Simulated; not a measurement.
Program: an electronic-structure code.

Input:

```yaml
accuracy: low
crystal:
  lattice:
    - [7.67918, 0.0, 0.0]
    - [3.83959, 6.650365, 0.0]
    - [0.0, 0.0, 16.418765]
  atoms:
    - { symbol: H, position: [0.1666667, 0.1666667, 0.0609059] }
    - { symbol: H, position: [0.6666667, 0.1666667, 0.0609059] }
    - { symbol: H, position: [0.1666667, 0.6666667, 0.0609059] }
    - { symbol: H, position: [0.6666667, 0.6666667, 0.0609059] }
    - { symbol: Si, position: [0.1666667, 0.1666667, 0.1522648] }
    - { symbol: Si, position: [0.6666667, 0.1666667, 0.1522648] }
    - { symbol: Si, position: [0.1666667, 0.6666667, 0.1522648] }
    - { symbol: Si, position: [0.6666667, 0.6666667, 0.1522648] }
    - { symbol: Si, position: [-0.1582662, 0.32048198, 0.17776948] }
    - { symbol: Si, position: [0.33654412, 0.33684543, 0.20727068] }
    - { symbol: Si, position: [-0.17358021, 0.8330336, 0.20549791] }
    - { symbol: Si, position: [0.33424645, 0.84643729, 0.19596543] }
    - { symbol: Si, position: [-0.18083958, 0.30490153, 0.31671806] }
    - { symbol: Si, position: [0.28888493, 0.2429591, 0.35378874] }
    - { symbol: Si, position: [-0.18971612, 0.80612719, 0.35135711] }
    - { symbol: Si, position: [0.2901698, 0.82636056, 0.33446781] }
    - { symbol: Si, position: [-0.02752215, -0.00069494, 0.39141713] }
    - { symbol: Si, position: [0.47069039, -0.06794902, 0.42218034] }
    - { symbol: Si, position: [-0.03931119, 0.45332109, 0.39427363] }
    - { symbol: Si, position: [0.45038232, 0.43948117, 0.34276475] }
    - { symbol: Si, position: [-0.05475319, 0.23210787, 0.48386686] }
    - { symbol: F, position: [-0.281188, 0.35086646, 0.5233593] }
    - { symbol: F, position: [0.11828464, 0.14001512, 0.55037393] }
basis:
  ecutwfc: 420.0
kpoints:
  mp_grid: { grid: [2, 2, 1] }
hamiltonian:
  xc: lda
  pseudopotentials: { kind: paw, paw: { folder: soft_1 } }
scf:
  occupations: { method: fermi_dirac, width: 0.02 }
  lower_state_search: "off"
  max_iter: 94
md:
  timestep: 0.5
  n_steps: 25
  ensemble: nvt_nose_hoover
  temperature: 30000.0
  initial_velocities: maxwell_boltzmann
  seed: 173099
  nose_hoover: { tau: 100.0, chain_length: 1 }
  constraints: [{ sites: [0, 1, 2, 3, 4, 5, 6, 7] }]
```

Run as:

```bash
$ dft run input.yaml --threads 1 --pin off --max-ram 3072MiB --backend cpu --events-out ev --progress --plain --runs-dir out
```

Is this a sound run?

The starting temperature is far beyond what bonds survive. The program accepted the input, but its numbers aren't properties of this system. All steps were run.

```
md step     0: t =     0.00 fs  T = 30000.0 K  F+E_penalty+E_count = -11992.03623186 eV  E_kin = 58.167000 eV  conserved = -11933.86923234 eV  (12 SCF iters)
md step     1: t =     0.50 fs  T = 29940.2 K  F+E_penalty+E_count = -11991.92043445 eV  E_kin = 58.051028 eV  conserved = -11933.86940692 eV  (9 SCF iters)
md step     2: t =     1.00 fs  T = 29822.9 K  F+E_penalty+E_count = -11991.69312093 eV  E_kin = 57.823668 eV  conserved = -11933.86946068 eV  (9 SCF iters)
md step     3: t =     1.50 fs  T = 29648.1 K  F+E_penalty+E_count = -11991.35399797 eV  E_kin = 57.484622 eV  conserved = -11933.86940860 eV  (8 SCF iters)
md step     4: t =     2.00 fs  T = 29416.2 K  F+E_penalty+E_count = -11990.90426983 eV  E_kin = 57.035096 eV  conserved = -11933.86926514 eV  (9 SCF iters)
md step     5: t =     2.50 fs  T = 29128.7 K  F+E_penalty+E_count = -11990.34646609 eV  E_kin = 56.477636 eV  conserved = -11933.86903550 eV  (4 SCF iters)
md step     6: t =     3.00 fs  T = 28787.5 K  F+E_penalty+E_count = -11989.68434555 eV  E_kin = 55.816026 eV  conserved = -11933.86872076 eV  (3 SCF iters)
md step     7: t =     3.50 fs  T = 28395.1 K  F+E_penalty+E_count = -11988.92291092 eV  E_kin = 55.055307 eV  conserved = -11933.86831007 eV  (4 SCF iters)
md step     8: t =     4.00 fs  T = 27955.0 K  F+E_penalty+E_count = -11988.06856318 eV  E_kin = 54.201940 eV  conserved = -11933.86777633 eV  (4 SCF iters)
md step     9: t =     4.50 fs  T = 27471.3 K  F+E_penalty+E_count = -11987.12940230 eV  E_kin = 53.264088 eV  conserved = -11933.86709100 eV  (4 SCF iters)
md step    10: t =     5.00 fs  T = 26949.2 K  F+E_penalty+E_count = -11986.11553253 eV  E_kin = 52.251876 eV  conserved = -11933.86626862 eV  (9 SCF iters)
md step    11: t =     5.50 fs  T = 26394.9 K  F+E_penalty+E_count = -11985.03881681 eV  E_kin = 51.177094 eV  conserved = -11933.86541624 eV  (5 SCF iters)
md step    12: t =     6.00 fs  T = 25814.7 K  F+E_penalty+E_count = -11983.91174114 eV  E_kin = 50.052179 eV  conserved = -11933.86461805 eV  (5 SCF iters)
md step    13: t =     6.50 fs  T = 25215.0 K  F+E_penalty+E_count = -11982.74655040 eV  E_kin = 48.889455 eV  conserved = -11933.86382823 eV  (5 SCF iters)
md step    14: t =     7.00 fs  T = 24602.4 K  F+E_penalty+E_count = -11981.55570364 eV  E_kin = 47.701508 eV  conserved = -11933.86295087 eV  (6 SCF iters)
md step    15: t =     7.50 fs  T = 23983.7 K  F+E_penalty+E_count = -11980.35282741 eV  E_kin = 46.502016 eV  conserved = -11933.86196207 eV  (5 SCF iters)
md step    16: t =     8.00 fs  T = 23366.8 K  F+E_penalty+E_count = -11979.15292485 eV  E_kin = 45.305967 eV  conserved = -11933.86090330 eV  (5 SCF iters)
md step    17: t =     8.50 fs  T = 22759.9 K  F+E_penalty+E_count = -11977.97183287 eV  E_kin = 44.129145 eV  conserved = -11933.85984983 eV  (4 SCF iters)
md step    18: t =     9.00 fs  T = 22170.9 K  F+E_penalty+E_count = -11976.82523417 eV  E_kin = 42.987177 eV  conserved = -11933.85887760 eV  (4 SCF iters)
md step    19: t =     9.50 fs  T = 21607.3 K  F+E_penalty+E_count = -11975.72758495 eV  E_kin = 41.894464 eV  conserved = -11933.85806009 eV  (4 SCF iters)
md step    20: t =    10.00 fs  T = 21075.5 K  F+E_penalty+E_count = -11974.69116512 eV  E_kin = 40.863260 eV  conserved = -11933.85743843 eV  (8 SCF iters)
md step    21: t =    10.50 fs  T = 20580.3 K  F+E_penalty+E_count = -11973.72547444 eV  E_kin = 39.903069 eV  conserved = -11933.85702229 eV  (4 SCF iters)
md step    22: t =    11.00 fs  T = 20125.0 K  F+E_penalty+E_count = -11972.83703799 eV  E_kin = 39.020432 eV  conserved = -11933.85680921 eV  (5 SCF iters)
md step    23: t =    11.50 fs  T = 19711.7 K  F+E_penalty+E_count = -11972.02941436 eV  E_kin = 38.218931 eV  conserved = -11933.85678903 eV  (4 SCF iters)
md step    24: t =    12.00 fs  T = 19340.5 K  F+E_penalty+E_count = -11971.30332729 eV  E_kin = 37.499323 eV  conserved = -11933.85694183 eV  (4 SCF iters)
md step    25: t =    12.50 fs  T = 19010.7 K  F+E_penalty+E_count = -11970.65691989 eV  E_kin = 36.859789 eV  conserved = -11933.85724099 eV  (9 SCF iters)
```

Timing: the LDA dynamics run behind this (23 atoms in its input) took 75 s of wall time on one thread of AMD EPYC 9R45 (Zen 5), with a peak memory of 0.96 GiB. The host was shared, and the program was a development build.
